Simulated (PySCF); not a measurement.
A side-by-side comparison of computed properties.

First species: C4H9FOSi.
InChI=1S/C4H9FOSi/c5-7-3-1-6-2-4-7/h7H,1-4H2

Second species: C4H9FOSi.
Structure used (PBE0-D3(BJ)/def2-SVP), in Å, numbered top down from 1:
```xyz
16
C4H9FOSi angstrom
C      2.0827   -0.5006   -0.0695
C      0.7059   -0.1562    0.4471
C     -0.4199   -0.4320   -0.5585
C     -1.6656    0.3132   -0.1077
F     -2.2666   -0.3765    0.9399
Si    -0.8642    1.9077    0.5824
O      0.6589    1.2293    0.7794
H      2.8459   -0.2613    0.6844
H      2.3039    0.0798   -0.9787
H      2.1525   -1.5727   -0.3095
H      0.5015   -0.7413    1.3644
H     -0.1176   -0.0459   -1.5487
H     -0.6226   -1.5101   -0.6665
H     -2.4019    0.4184   -0.9204
H     -1.4667    2.3542    1.8689
H     -0.8203    3.0439   -0.3845
```

Levels: B3LYP/def2-SVPD for HOMO energy, LUMO energy, HOMO–LUMO gap and static isotropic polarisability; TDDFT B3LYP/def2-SVPD for lowest singlet excitation; TDA B3LYP/def2-SVPD for lowest triplet excitation (Tamm–Dancoff); ΔSCF B3LYP/def2-SVPD for vertical ionisation energy. Geometries: PBE0-D3(BJ)/def2-SVP. Each species is one conformer at its optimised geometry, gas phase, non-relativistic unless stated; the electronic structure was computed with PySCF and density fitting.

| property | column X | column Y |
| --- | --- | --- |
| HOMO energy | -7.37 eV | -7.74 eV |
| LUMO energy | 0.19 eV | -0.03 eV |
| HOMO–LUMO gap | 7.56 eV | 7.71 eV |
| lowest singlet excitation | 6.64 eV | 6.64 eV |
| lowest triplet excitation (Tamm–Dancoff) | 6.52 eV | 6.37 eV |
| static isotropic polarisability | 74.6 au | 76.7 au |
| vertical ionisation energy | 9.61 eV | 9.86 eV |

Task: Which column belongs to which species?

Result: Column X is the first species and column Y the second. The first has 16 atoms and 64 electrons, the second 16 and 64.

Task: How does each property change from the first species to the second?

Result: HOMO energy -0.37 eV; LUMO energy -0.22 eV; HOMO–LUMO gap +0.15 eV; lowest singlet excitation 0.00 eV; lowest triplet excitation (Tamm–Dancoff) -0.15 eV; static isotropic polarisability +2.1 au; vertical ionisation energy +0.25 eV.

On the first: S1 lies 0.92 eV below the HOMO–LUMO gap; its leading configuration is HOMO→LUMO, weight 0.98. The principal polarisabilities are 65.6, 79.0 and 79.3 au; their mean is the isotropic value.

On the second: S1 lies 1.07 eV below the HOMO–LUMO gap; its leading configuration is HOMO→LUMO, weight 0.97. The ΔSCF ionisation energy exceeds −ε(HOMO) by 2.12 eV with B3LYP.

Of two timed runs behind this (TDDFT B3LYP/def2-SVPD; inputs of 16 atoms), the shorter took 6.9 min of wall time and the longer 8.2 min, on one thread of Arm Neoverse N1. The hosts were shared with other jobs.
